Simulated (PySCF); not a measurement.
Finite-field polarisability of Cd²⁺ (cadmium, charge +2)

[Kr] 4d10, closed-shell 1S. Computed with PySCF 2.14 in aug-cc-pVTZ-PP with ECP28MDF (6s6p5d3f2g, 88 functions), with scalar relativity through the core potential. Frozen: 4s2 4p6. Energy changes in a uniform field (μhartree):

| axis | F (au) | HF | MP2 | CCSD | CCSD(T) |
| --- | --- | --- | --- | --- | --- |
| x | 0.0064 | -98.554 | -103.188 | -101.824 | -102.753 |
| x | 0.0128 | -394.272 | -412.819 | -407.361 | -411.078 |

Derive α along x at CCSD(T) from the two fields.

With ΔE = −αF²/2 − γF⁴/24, α = −(16 ΔE(F) − ΔE(2F))/(6F²) = 5.017 bohr³.

And the mean polarisability at each level?

HF 4.812, MP2 5.038, CCSD 4.972, CCSD(T) 5.017 bohr³.
